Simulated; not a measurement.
Values are calculated unless marked as measured or tabulated.
Species: Md XIV. Configuration: [Hg] 5f6 6p2.

Code: a radial shooting solver on a logarithmic mesh with Libxc functionals. Model: scalar-relativistic Kohn-Sham, Slater X-alpha with alpha = 0.667, spin-polarised, spherical densities, point nucleus; open shells are filled with parallel spins first (spin-orbit coupling, left out, can overturn this in heavy ions).

Energy parts (Ry):
| part | energy |
|---|---|
| total | -71155.2965 |
| kinetic | 88010.1442 |
| electron-nucleus | -182605.8364 |
| Hartree | 24490.1052 |
| exchange | -1049.7095 |

Orbitals (lengths in bohr, moments of r in powers of bohr; r(max) is where P^2 peaks):
orbital  occ.  eigenvalue (Ry)      <r^2>       <r^4>    r(max)      <r>
1s up       1        -10792.00  0.0001978   1.161e-07  0.006747  0.01177
1s down     1        -10791.98  0.0001978   1.161e-07  0.006747  0.01177
2s up       1        -2108.563   0.002920  0.00001514   0.04145  0.04941
2s down     1        -2108.550   0.002920  0.00001514   0.04145  0.04941
2p up       3        -1685.880   0.002776  0.00001548   0.03661  0.04752
2p down     3        -1685.864   0.002776  0.00001548   0.03661  0.04752
3s up       1        -561.1307    0.01878   0.0005335    0.1183   0.1279
3s down     1        -561.0272    0.01878   0.0005334    0.1183   0.1279
3p up       3        -446.4374    0.02107   0.0006944    0.1238   0.1347
3p down     3        -446.3278    0.02107   0.0006943    0.1237   0.1346
3d up       5        -362.0206    0.01771   0.0005442    0.1016   0.1231
3d down     5        -361.9296    0.01770   0.0005440    0.1016   0.1231
4s up       1        -163.4902    0.08495     0.01029    0.2622   0.2744
4s down     1        -163.4076    0.08495     0.01029    0.2623   0.2744
4p up       3        -126.2070     0.1024     0.01518    0.2855   0.3003
4p down     3        -126.1274     0.1023     0.01516    0.2855   0.3003
4d up       5        -94.06070     0.1105     0.01857    0.2878   0.3101
4d down     5        -93.97260     0.1104     0.01851    0.2879   0.3100
4f up       7        -61.78412     0.1037     0.01849    0.2452   0.2990
4f down     7        -61.66882     0.1035     0.01839    0.2453   0.2988
5s up       1        -51.43442     0.3404      0.1607    0.5311   0.5520
5s down     1        -51.10278     0.3387      0.1591    0.5303   0.5507
5p up       3        -39.27665     0.4370      0.2681    0.5956   0.6245
5p down     3        -38.87681     0.4344      0.2649    0.5944   0.6226
5d up       5        -27.95286     0.5636      0.4606    0.6588   0.7065
5d down     5        -27.49864     0.5593      0.4538    0.6568   0.7037
6s up       1        -20.34980      1.301       2.285     1.049    1.084
6s down     1        -19.80503      1.305       2.307     1.047    1.085
5f up       6        -17.14874     0.8323       1.076    0.7543   0.8523
5f down     0        -16.64027     0.8266       1.068    0.7499   0.8487
6p up       2        -16.51137      1.712       3.957     1.204    1.243
6p down     0        -15.99331      1.733       4.070     1.206    1.250

The highest occupied level is 6p up at -224.65 eV. The configuration is held as typed, so some empty levels lie below it. Spin moment in Bohr magnetons: 8.

The run behind this took 0.53 s of wall time on one thread (processor not recorded).
